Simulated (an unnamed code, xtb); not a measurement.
Relative energy of two isomers of C2H6ClNSi2

Structure I: `C#C[Si@@H](Cl)N[SiH3]`, a singlet. Structure II: `C#CN([SiH3])[SiH2]Cl`, a singlet. Both are isolated molecules in the gas phase, relaxed with B3LYP-D3(BJ)/def2-SVP; each stands in its lowest conformer found.

I (Å):

```xyz
12

C     2.2513   -1.4337    1.3608
C     1.1446   -1.1187    0.9645
Cl   -1.8081   -0.6828    1.9897
N    -0.4033    0.9188   -0.3641
Si   -0.5122   -0.6432    0.3542
Si   -1.5082    1.6687   -1.4986
H     3.2271   -1.7146    1.7140
H    -1.0421   -1.6118   -0.6284
H     0.2962    1.5284    0.0577
H    -0.7523    2.3195   -2.6076
H    -2.3673    0.5783   -2.0358
H    -2.3700    2.7072   -0.8607
```

II (Å):

```xyz
12

C     0.8888   -1.2176    1.6767
C     0.3033   -0.6097    0.8045
Cl   -2.3537    2.0915    1.1884
N    -0.3345    0.0688   -0.1807
Si    0.6982    0.7500   -1.4644
Si   -2.0497    0.4003    0.0220
H     1.4014   -1.7538    2.4506
H     1.6786    1.7043   -0.8815
H     1.4199   -0.3545   -2.1501
H    -0.2204    1.4483   -2.4017
H    -2.6681   -0.7566    0.7050
H    -2.6084    0.6682   -1.3227
```

Quicker runs give these differences E(II) − E(I): GFN2-xTB −9.5 kcal/mol; HF/STO-3G +9.8 kcal/mol (at GFN2-xTB geometries); r2SCAN-D4/def2-SVP +17.4 kcal/mol (at GFN2-xTB geometries).

Task: Estimate E(II) − E(I) at the level CCSD(T)/def2-SVP + ΔMP2/def2-TZVPP.

Result: Calculated at CCSD(T)/def2-SVP + ΔMP2/def2-TZVPP: E(II) − E(I) = +23.3 kcal/mol, so structure I lies lower.

How the difference moves with the method:

| level | geometry | E(II) − E(I) (kcal/mol) | departure from the last row (kcal/mol) | job, with rough time for the two |
| --- | --- | --- | --- | --- |
| GFN2-xTB | GFN2-xTB | −9.5 | −32.9 | optimisation |
| HF/STO-3G | GFN2-xTB | +9.8 | −13.5 | single point, 0.54 s |
| r2SCAN-D4/def2-SVP | GFN2-xTB | +17.4 | −5.9 | single point, 6.6 s |
| B3LYP-D3(BJ)/def2-SVP | B3LYP-D3(BJ)/def2-SVP | +17.4 | −6.0 | optimisation, 2.1 min |
| HF/def2-SVP | B3LYP-D3(BJ)/def2-SVP | +20.4 | −2.9 | part of the CCSD(T) run |
| MP2/def2-SVP | B3LYP-D3(BJ)/def2-SVP | +19.6 | −3.8 | part of the CCSD(T) run |
| CCSD(T)/def2-SVP | B3LYP-D3(BJ)/def2-SVP | +19.1 | −4.2 | single point |
| CCSD(T)/def2-SVP + ΔMP2/def2-TZVPP | B3LYP-D3(BJ)/def2-SVP | +23.3 |  | single point, 66 s |

As drawn, II has 1 C–N, 1 Si–H in place of 1 C–Si, 1 N–H.

GFN2-xTB puts the two in the other order. The largest departure from CCSD(T)/def2-SVP + ΔMP2/def2-TZVPP is that of GFN2-xTB, 32.9 kcal/mol. The last row adds to CCSD(T) the change of the MP2 difference between the two basis sets, here +4.2 kcal/mol, a large step that makes the value less sure.

With thermal terms from frequencies at re-optimised GFN2-xTB minima (ideal gas, soft modes damped towards free rotors, one conformer each, 298.15 K, 1 atm): on the last row, ΔE + ΔZPE = +22.2, ΔH = +22.0, ΔG = +22.6 kcal/mol.

The correlated steps freeze 18 core orbitals. Mirror images aren't counted in ΔG. Programs: unnamed code, xtb 6.7.1; the last row on 2 threads of Arm Neoverse V2 on a shared host.
